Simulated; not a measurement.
Species: neutral sulfur. Configuration: [Ne] 3s2 3p4.

Calculated with a radial shooting solver on a logarithmic mesh with Libxc functionals: scalar-relativistic Kohn-Sham, r2SCAN, spin-polarised, spherical densities, finite nucleus; open shells are filled with parallel spins first; meta-GGA in the generalised Kohn-Sham scheme; Fermi nuclear charge, rms radius 3.2611 fm.

Energy parts (hartree):
total: -399.21809
kinetic: 400.75638
electron-nucleus: -951.74380
Hartree: 177.42736
exchange-correlation: -25.65803

Orbitals (lengths in bohr, moments of r in powers of bohr):
| orbital | occ. | eigenvalue (hartree) | <r> | <1/r> |
|---|---|---|---|---|
| 1s up | 1 | -88.90816 | 0.09688 | 15.66 |
| 1s down | 1 | -88.89444 | 0.09687 | 15.66 |
| 2s up | 1 | -7.95470 | 0.4770 | 3.080 |
| 2s down | 1 | -7.94692 | 0.4771 | 3.077 |
| 2p up | 3 | -5.85304 | 0.4417 | 2.961 |
| 2p down | 3 | -5.83751 | 0.4419 | 2.959 |
| 3s up | 1 | -0.69765 | 1.698 | 0.8052 |
| 3s down | 1 | -0.60627 | 1.722 | 0.7969 |
| 3p up | 3 | -0.29875 | 2.028 | 0.6669 |
| 3p down | 1 | -0.21590 | 2.120 | 0.6452 |

The highest occupied level is 3p down at -5.875 eV. Spin moment in Bohr magnetons: 2. The electron density at the nucleus is 2951 e/bohr^3 (large components only). For comparison, the ionisation energy in NIST's Atomic Spectra Database is 10.360 eV (measured). In exact Kohn-Sham theory the highest level is minus the ionisation energy, but local and semilocal functionals leave it too shallow, through self-interaction and a potential that decays too fast; potentials with the right tail come closer.

Run time: the run behind this took 3 s (wall time) on one thread (processor not recorded).
